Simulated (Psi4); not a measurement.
C₃H₉OSi, charge +1, singlet, at a GFN2-xTB geometry (a state made from the parent by changing its charge); BHHLYP/def2-SVP in Psi4.

Psi4 was given this input:
```
memory 2 GB

molecule {
1 1
  C     2.19090176   -0.87142099    0.22398018
  O     1.08955479    0.01458566    0.21356373
  Si   -0.45273702    0.16136378   -0.04972448
  C    -0.92834794    1.93863892    0.29234479
  C    -1.51413006   -1.28016632   -0.61479733
  H     2.20341066   -1.48596167   -0.67462738
  H     2.13813902   -1.50946644    1.10565763
  H     3.09467653   -0.26486022    0.26786336
  H    -1.37996895    2.40672912   -0.58092587
  H    -1.65873895    2.00819984    1.09705599
  H    -0.05426394    2.52734936    0.57817808
  H    -1.41579209   -2.13699941    0.05622657
  H    -1.22447893   -1.62162649   -1.61135523
  H    -2.57164617   -1.02145209   -0.65960617
}

set basis def2-svp
set scf_type pk
set puream true
set d_convergence 1e-8
set dft_radial_points 99
set dft_spherical_points 590

energy('bhhlyp')
print_variables()
```

Output, abridged:

```
   => Loading Basis Set <=

    Name: DEF2-SVP
    Role: ORBITAL
    Keyword: BASIS

         ---------------------------------------------------------
                                   SCF
               by Justin Turney, Rob Parrish, Andy Simmonett
                          and Daniel G. A. Smith
                              RKS Reference
         ---------------------------------------------------------

  ==> Geometry <==

    Molecular point group: c1
    Full point group: C1

    Geometry (in Angstrom), charge = 1, multiplicity = 1:

       Center              X                  Y                   Z               Mass
    ------------   -----------------  -----------------  -----------------  -----------------
         C            2.181167388770    -0.883614050601     0.219282459799    12.000000000000
         O            1.079820418770     0.002392599399     0.208866009799    15.994914619570
         SI          -0.462471391230     0.149170719399    -0.054422200201    27.976926534650
         C           -0.938082311230     1.926445859399     0.287647069799    12.000000000000
         C           -1.523864431230    -1.292359380601    -0.619495050201    12.000000000000
         H            2.193676288770    -1.498154730601    -0.679325100201     1.007825032230
         H            2.128404648770    -1.521659500601     1.100959909799     1.007825032230
         H            3.084942158770    -0.277053280601     0.263165639799     1.007825032230
         H           -1.389703321230     2.394536059399    -0.585623590201     1.007825032230
         H           -1.668473321230     1.996006779399     1.092358269799     1.007825032230
         H           -0.063998311230     2.515156299399     0.573480359799     1.007825032230
         H           -1.425526461230    -2.149192470601     0.051528849799     1.007825032230
         H           -1.234213301230    -1.633819550601    -1.616052950201     1.007825032230
         H           -2.581380541230    -1.033645150601    -0.664303890201     1.007825032230

  Running in c1 symmetry.

  Rotational constants: A =      0.16405  B =      0.09708  C =      0.06313 [cm^-1]
  Rotational constants: A =   4917.97889  B =   2910.42444  C =   1892.61829 [MHz]
  Nuclear repulsion =  235.242773137079752

  Charge       = 1
  Multiplicity = 1
  Electrons    = 48
  Nalpha       = 24
  Nbeta        = 24

  ==> Algorithm <==

  SCF Algorithm Type is PK.
  DIIS enabled.
  MOM disabled.
  Fractional occupation disabled.
  Guess Type is SAD.
  Energy threshold   = 1.00e-06
  Density threshold  = 1.00e-08
  Integral threshold = 1.00e-12

  ==> Primary Basis <==

  Basis Set: DEF2-SVP
    Blend: DEF2-SVP
    Number of shells: 59
    Number of basis functions: 119
    Number of Cartesian functions: 124
    Spherical Harmonics?: true
    Max angular momentum: 2

  ==> DFT Potential <==

   => LibXC <=

    Version 7.1.2
    S. Lehtola, C. Steigemann, M. J. T. Oliveira, and M. A. L. Marques,  SoftwareX 7, 1–5 (2018) (10.1016/j.softx.2017.11.002)

   => Composite Functional: BHANDHLYP <=

    BHandHLYP Hyb-GGA Exchange-Correlation Functional

    A. D. Becke,  J. Chem. Phys. 98, 1372 (1993) (10.1063/1.464304)
    Defined through Gaussian implementation.

    Deriv               =              1
    GGA                 =           TRUE
    Meta                =          FALSE

    Exchange Hybrid     =           TRUE
    MP2 Hybrid          =          FALSE

   => Exchange Functionals <=

    0.5000         Becke 88

   => Exact (HF) Exchange <=

    0.5000               HF

   => Correlation Functionals <=

    1.0000   Lee, Yang & Parr

   => LibXC Density Thresholds  <==

    XC_HYB_GGA_XC_BHANDHLYP:  1.00E-15

   => Molecular Quadrature <=

    Radial Scheme          =       TREUTLER
    Pruning Scheme         =           NONE
    Nuclear Scheme         =       TREUTLER

    Blocking Scheme        =         OCTREE
    BS radius alpha        =              1
    Pruning alpha          =              1
    Radial Points          =             99
    Spherical Points       =            590
    Total Points           =         769836
    Total Blocks           =           5376
    Max Points             =            256
    Max Functions          =            117
    Weights Tolerance      =       1.00E-15

  ==> Integral Setup <==

  Using in-core PK algorithm.
   Calculation information:
      Number of atoms:                  14
      Number of AO shells:              59
      Number of primitives:            111
      Number of atomic orbitals:       124
      Number of basis functions:       119

      Integral cutoff                 1.00e-12
      Number of threads:                 1

  Performing in-core PK
  Using 50986740 doubles for integral storage.
  We computed 1307036 shell quartets total.
  Whereas there are 1567335 unique shell quartets.

  ==> DiskJK: Disk-Based J/K Matrices <==

    J tasked:                  Yes
    K tasked:                  Yes
    wK tasked:                  No
    Schwarz Cutoff:          1E-12

  Minimum eigenvalue in the overlap matrix is 8.0437459414E-03.
  Reciprocal condition number of the overlap matrix is 1.5119037957E-03.
    Using symmetric orthogonalization.

  ==> Pre-Iterations <==

  SCF Guess: Superposition of Atomic Densities via on-the-fly atomic UHF (no occupation information).

   -------------------------
    Irrep   Nso     Nmo
   -------------------------
     A        119     119
   -------------------------
    Total     119     119
   -------------------------

  ==> Iterations <==

                        Total Energy        Delta E     RMS |[F,P]|

   @RKS iter SAD:  -483.27141784492954   -4.83271e+02   0.00000e+00
   @RKS iter   1:  -483.59656418454091   -3.25146e-01   6.25499e-03 DIIS/ADIIS
   @RKS iter   2:  -483.66527757566018   -6.87134e-02   5.61183e-03 DIIS/ADIIS
   @RKS iter   3:  -483.86674194401951   -2.01464e-01   1.00908e-03 DIIS/ADIIS
   @RKS iter   4:  -483.87205633435502   -5.31439e-03   2.42171e-04 DIIS/ADIIS
   @RKS iter   5:  -483.87244002986029   -3.83696e-04   2.94369e-05 DIIS
   @RKS iter   6:  -483.87244774531098   -7.71545e-06   6.16942e-06 DIIS
   @RKS iter   7:  -483.87244812536630   -3.80055e-07   1.67986e-06 DIIS
   @RKS iter   8:  -483.87244815512355   -2.97572e-08   3.76165e-07 DIIS
   @RKS iter   9:  -483.87244815652315   -1.39960e-09   1.74382e-07 DIIS
   @RKS iter  10:  -483.87244815680725   -2.84103e-10   2.99762e-08 DIIS
   @RKS iter  11:  -483.87244815681788   -1.06297e-11   1.29625e-08 DIIS
   @RKS iter  12:  -483.87244815681845   -5.68434e-13   2.21105e-09 DIIS
  Energy and wave function converged.

  ==> Post-Iterations <==

   Electrons on quadrature grid:
      Ntotal   =   48.0000013552 ; deviation = 1.355e-06

    Orbital Energies [Eh]
    ---------------------

    Doubly Occupied:

[...]
    Virtual:

[...]
    Final Occupation by Irrep:
              A
    DOCC [    24 ]
    NA   [    24 ]
    NB   [    24 ]

  @RKS Final Energy:  -483.87244815681845

   => Energetics <=

    Nuclear Repulsion Energy =            235.2427731370797517
    One-Electron Energy =               -1120.8204116345409602
    Two-Electron Energy =                 426.9518308751199811
    DFT Exchange-Correlation Energy =     -25.2466405344772475
    Empirical Dispersion Energy =           0.0000000000000000
    VV10 Nonlocal Energy =                  0.0000000000000000
    Total Energy =                       -483.8724481568184501

Computation Completed

Properties will be evaluated at   0.000000,   0.000000,   0.000000 [a0]

Properties computed using the SCF density matrix

 Multipole Moments:

 ------------------------------------------------------------------------------------
     Multipole            Electronic (a.u.)      Nuclear  (a.u.)        Total (a.u.)
 ------------------------------------------------------------------------------------

 L = 1.  Multiply by 2.5417464519 to convert [e a0] to [Debye]
 Dipole X            :          0.2889590           -0.9013699           -0.6124109
 Dipole Y            :          0.8089744           -1.1290360           -0.3200616
 Dipole Z            :          0.2470992           -0.4349929           -0.1878937
 Magnitude           :                                                    0.7160939

 ------------------------------------------------------------------------------------

  Variable Map:
  ----------------------------------------------------------------------------
[...]
  Array Variable Map:
  ----------------------------------------------------------------------------
[...]
[...]
```
